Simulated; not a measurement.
Question: Charge is removed step by step from the 2s1/2 level of neutral bismuth, starting from [Hg] 6p3. Method: Dirac Kohn-Sham, PBE, spin-unpolarised, spherical densities, finite nucleus; open shells are shared between the two j in proportion to 2j + 1; Fermi nuclear charge, rms radius 5.5211 fm; computed with a radial shooting solver on a logarithmic mesh with Libxc functionals. At the starting occupation the eigenvalue is -16238.2 eV. Estimate the energy to remove one whole electron from this level, the eigenvalue at the end, and how far E(n) bends from a straight line.

Answer: Delta-SCF 16359.5 eV; final eigenvalue -16481.4 eV; the deviation from the straight line is -30.396 eV at 0.5 electron removed, the largest on the grid computed. Slater's transition state (half an electron removed) gives 16359.4 eV. Integrating minus the eigenvalue over the occupation (Janak's theorem) gives 16359.5 eV. The mean slope of the eigenvalue, de/dn, is 243 eV per electron.

Run times: 11 timed runs behind this took 0.22 to 0.24 s of wall time each (median 0.23 s), on one thread (processor not recorded).
